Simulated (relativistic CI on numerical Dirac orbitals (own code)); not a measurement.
## Cm41+: computed level list

Method of calculation: Dirac-Coulomb-Breit CI, separate exchange-only KLI orbitals for each configuration, model QED (radiative potential, 1s self-energy scaled to tabulated hydrogen-like ionisation energies), unscaled Slater integrals (own radial code, finite nucleus).

CI space (outside the closed core [Ar] 3d10): 4s²4p⁶4d¹⁰4f⁹, 4s²4p⁶4d⁹4f¹⁰, 4s²4p⁶4d¹⁰4f⁷5s², 4s²4p⁵4d¹⁰4f¹⁰, 4s4p⁶4d¹⁰4f¹⁰, 4p⁶4d¹⁰4f¹¹, 4p⁶4d¹⁰4f¹⁰5s. Levels of other configurations are missing.

The lowest level is 4s²4p⁶4d¹⁰4f⁹ ⁶H°15/2, with 39 % of that term; Hund's rules for 4s²4p⁶4d¹⁰4f⁹ give ⁶H° with J = 15/2, in agreement.

```tsv
No.	Configuration	Term	J	E (cm⁻¹)	%	Next component (%)	jj configuration (%)
1	4s²4p⁶4d¹⁰4f⁹	⁶H°	15/2	0.0	39	37 ⁴I°	4f7/2^3 (90)
2	4s²4p⁶4d¹⁰4f⁹	⁴F°	9/2	33244.8	38	20 ²G°	4f7/2^3 (92)
3	4s²4p⁶4d¹⁰4f⁹	⁴G°	11/2	43849.7	41	19 ⁶F°	4f7/2^3 (86)
4	4s²4p⁶4d¹⁰4f⁹	²P°	3/2	62076.0	27	27 ⁴D°	4f7/2^3 (94)
5	4s²4p⁶4d¹⁰4f⁹	²D°	5/2	99566.8	27	21 ²F°	4f7/2^3 (84)
6	4s²4p⁶4d¹⁰4f⁹	⁶H°	13/2	108334.4	63	26 ⁴I°	4f5/2^5 4f7/2^4 (91)
7	4s²4p⁶4d¹⁰4f⁹	²F°	7/2	110156.6	28	20 ⁴D°	4f7/2^3 (68)
8	4s²4p⁶4d¹⁰4f⁹	⁶H°	15/2	123753.1	37	22 ²L°	4f5/2^5 4f7/2^4 (86)
9	4s²4p⁶4d¹⁰4f⁹	⁶F°	11/2	130889.4	42	25 ⁴G°	4f5/2^5 4f7/2^4 (88)
10	4s²4p⁶4d¹⁰4f⁹	⁴F°	7/2	137930.9	32	24 ⁶F°	4f5/2^5 4f7/2^4 (93)
11	4s²4p⁶4d¹⁰4f⁹	⁶F°	9/2	139519.8	28	25 ⁴G°	4f5/2^5 4f7/2^4 (89)
12	4s²4p⁶4d¹⁰4f⁹	⁴K°	17/2	151960.2	47	24 ⁴L°	4f5/2^5 4f7/2^4 (99)
13	4s²4p⁶4d¹⁰4f⁹	⁴M°	21/2	156313.5	59	34 ²N°	4f5/2^5 4f7/2^4 (96)
14	4s²4p⁶4d¹⁰4f⁹	⁴D°	1/2	156576.3	51	28 ⁶F°	4f5/2^5 4f7/2^4 (95)
15	4s²4p⁶4d¹⁰4f⁹	⁴L°	19/2	159218.7	50	24 ²M°	4f5/2^5 4f7/2^4 (98)
16	4s²4p⁶4d¹⁰4f⁹	⁴D°	5/2	160273.5	39	33 ⁶F°	4f5/2^5 4f7/2^4 (90)
17	4s²4p⁶4d¹⁰4f⁹	⁴H°	13/2	178053.0	31	17 ⁴K°	4f5/2^5 4f7/2^4 (93)
18	4s²4p⁶4d¹⁰4f⁹	²I°	11/2	183220.2	23	19 ⁴G°	4f5/2^5 4f7/2^4 (84)
19	4s²4p⁶4d¹⁰4f⁹	⁴G°	5/2	184516.9	24	21 ⁴P°	4f5/2^5 4f7/2^4 (83)
20	4s²4p⁶4d¹⁰4f⁹	²H°	9/2	185314.1	26	17 ⁴F°	4f5/2^5 4f7/2^4 (86)
21	4s²4p⁶4d¹⁰4f⁹	⁴P°	3/2	194210.4	33	17 ⁶P°	4f5/2^5 4f7/2^4 (93)
22	4s²4p⁶4d¹⁰4f⁹	²K°	15/2	196753.3	38	21 ⁴I°	4f5/2^5 4f7/2^4 (95)
23	4s²4p⁶4d¹⁰4f⁹	⁶P°	7/2	201455.8	30	24 ⁴D°	4f5/2^5 4f7/2^4 (74)
24	4s²4p⁶4d¹⁰4f⁹	²H°	9/2	203419.6	35	27 ²G°	4f5/2^5 4f7/2^4 (94)
25	4s²4p⁶4d¹⁰4f⁹	⁴F°	3/2	210602.1	38	34 ²D°	4f5/2^5 4f7/2^4 (90)
26	4s²4p⁶4d¹⁰4f⁹	²F°	5/2	212319.6	31	25 ⁴F°	4f5/2^5 4f7/2^4 (93)
27	4s²4p⁶4d¹⁰4f⁹	⁴G°	7/2	212631.3	33	20 ²F°	4f5/2^5 4f7/2^4 (88)
28	4s²4p⁶4d¹⁰4f⁹	⁴I°	11/2	214620.4	22	22 ²H°	4f5/2^5 4f7/2^4 (70)
29	4s²4p⁶4d¹⁰4f⁹	²I°	13/2	226227.7	42	22 ²K°	4f5/2^5 4f7/2^4 (92)
30	4s²4p⁶4d¹⁰4f⁹	⁶H°	11/2	240463.6	35	27 ⁴G°	4f5/2^4 4f7/2^5 (72)
```

Energies count from the lowest computed level; ° marks odd parity. Filled j subshells are mostly left out of the jj labels.

The mean weight of the leading LS term, summed over parents, in these 30 levels is 36 %, and that of the leading jj configuration (from the same eigenvectors) 88 %, so jj coupling describes them better and the LS labels are nominal.

At this charge energies of transitions that change n are usually good to better than 1 %, and those within a shell (Δn = 0) to a few per cent.

LS names give the leading component of a level, which can be under half, so a name can repeat, a term be missing and a line seem to break the LS rules.

The run behind this needed 1.6 s of wall time on one thread (processor not recorded).
